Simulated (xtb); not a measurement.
C6H12O3 (SMILES COCOC(=O)C(C)C), singlet, at a GFN2-xTB geometry.

The xtb input:
```
$ xtb coord --gfn 2 --json

# file coord
$coord
      6.4059878055       1.6496326599       0.8473446905  c
      3.8712133436       1.9463845925       0.1077303006  o
      3.0834393968       0.1475490410      -1.6543514195  c
      0.4519571423       0.2972295230      -1.8923243847  o
     -0.9379749350      -0.9664010268      -0.1550283692  c
     -0.0470551632      -2.3567539083       1.3941075216  o
     -3.7109862245      -0.3384032727      -0.4572301585  c
     -5.3453864447      -2.5939201873       0.2812218042  c
     -4.2437108472       1.9495091224       1.2377465554  c
      7.6871336977       1.8623677847      -0.7673703093  h
      6.7765506642       3.1303014489       2.2227956642  h
      6.7161256698      -0.2048401325       1.7163862337  h
      3.8647177691       0.5444623163      -3.5427614821  h
      3.6364797848      -1.7702506092      -1.0417073688  h
     -4.0356253368       0.1902478563      -2.4275808624  h
     -7.3328241656      -2.0772388103       0.2318049180  h
     -5.0389258930      -4.1646806298      -1.0073928904  h
     -4.8612455658      -3.2113765578       2.1794913429  h
     -3.0378054778       3.5280460903       0.7131919180  h
     -6.2080260304       2.5215682242       1.0455934961  h
     -3.8836898446       1.4687129075       3.2032226163  h
$end
```

Question: What does this run give for the total energy, HOMO-LUMO gap, dipole moment, partial charges in atom order?

Answer: 
```
Item                                                                                                                                                                                                                                   Value
-----------------------------  -------------------------------------------------------------------------------------------------------------------------------------------------------------------------------------------------------------
total energy                                                                                                                                                                                                                    -848.2152 eV
HOMO-LUMO gap                                                                                                                                                                                                                        4.87 eV
dipole moment                                                                                                                                                                                                                         1.56 D
partial charges in atom order  C1 0.04, O2 -0.31, C3 0.23, O4 -0.27, C5 0.36, O6 -0.39, C7 -0.04, C8 -0.11, C9 -0.10, H10 0.03, H11 0.07, H12 0.04, H13 0.04, H14 0.04, H15 0.06, H16 0.05, H17 0.04, H18 0.06, H19 0.05, H20 0.05, H21 0.05
```
